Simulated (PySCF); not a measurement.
# Computed structure and properties of [AcF2]+

System: [AcF2]+ (singlet); start: template (C2v). Method: PySCF 2.14.0, RKS PBE0, Ac Stuttgart RSC 1997 with ECP60, F def2-SVP; non-relativistic Hamiltonian with scalar-relativistic core potentials where named; density fitting; no spin-orbit coupling.

Input of the relaxation:

```python
mol = gto.M(atom='''
Ac     0.00000     0.00000    -0.13045
F      2.03310    -0.00000     0.77945
F     -2.03310     0.00000     0.77945''',
    basis={'Ac': 'Stuttgart RSC 1997', 'F': 'def2-SVP'},
    ecp={'Ac': 'Stuttgart RSC 1997'},
    charge=1, spin=0)
mf = dft.RKS(mol, xc='PBE0')
mf.grids.atom_grid = (50, 194)  # f atoms: unpruned, at least (60, 302)
mf = mf.density_fit()  # fitting sets: Ac AutoAux, F def2-universal-JKFIT
mf.conv_tol = 1e-08; mf.max_cycle = 55
mf.kernel(dm0)  # dm0: converged density of the start geometry
# quasi-Newton relaxation in Cartesian coordinates to a largest gradient under 0.00045 Eh/bohr, steps kept in the point group
```

Run from Python with OMP_NUM_THREADS=2; the lines above give its settings. Where DIIS fails, smearing, a level shift and second-order steps follow.
It took 40 s on 2 threads of Arm Neoverse V1, on a shared host, from the converged density of the start.

Course of the relaxation:

| step | energy above end (eV) | largest force component within the symmetry (eV/Å) |
| --- | --- | --- |
| 0 | 0.3506 | 2.065 |
| 1 | 0.0894 | 0.719 |
| 2 | 0.0416 | 0.491 |
| 3 | 0.0185 | 0.361 |
| 4 | 0.0034 | 0.337 |
| 5 | 0.0001 | 0.024 |
| 6 | 0.0000 | 0.011 |
| 7 | 0.0000 | 0.001 |

Relaxed geometry (C2v):

```xyz
3

Ac    0.0000    0.0000   -0.3056
F     1.7471    0.0000    0.8670
F    -1.7471    0.0000    0.8670
```

```json
{"contact": "Ac1–F2 (F)", "Å": "2.104"}
{"contact": "Ac1–F3 (F)", "Å": "2.104"}
```

On the finer grid (75, 302):

The HOMO is -15.36 eV and the LUMO is -7.31 eV. The dipole about the centre of mass is 6.21 D, the set of Mulliken populations of Ac1 outside the core potential is s 4.07, p 12.04, d 10.83, f 0.35 and the D3(BJ) dispersion energy (not in the energies) is -0.033 eV.

```csv
atom,Mulliken (e),Löwdin (e),spin (e)
Ac1,1.71,1.34,0.00
F2,-0.35,-0.17,0.00
F3,-0.35,-0.17,0.00
```

On the grid (50, 194), as all that follows. Harmonic modes: a minimum; lowest 98 cm⁻¹ (negative: unstable), highest 604 cm⁻¹, zero-point energy 0.080 eV.

Taking off one F (charge -1, singlet; the rest: singlet) in vacuum, both parts rigid, costs 16.65 eV; the small basis without counterpoise inflates it. Most of it is the attraction of opposite charges; other ways to part are cheaper, and one spin state was tried for the rest.

Rigid scan of F along the line from its metal:

| distance to F2 (Å) | energy (eV) |
| --- | --- |
| 1.80 | 1.597 |
| 1.90 | 0.617 |
| 2.00 | 0.132 |
| 2.10 | 0.000 |
| 2.20 | 0.099 |
| 2.30 | 0.356 |
| 2.50 | 1.115 |
| 2.80 | 2.436 |
| 3.20 | 4.042 |
| 3.70 | 5.566 |

One start shape was tried, so this needn't be the lowest isomer.
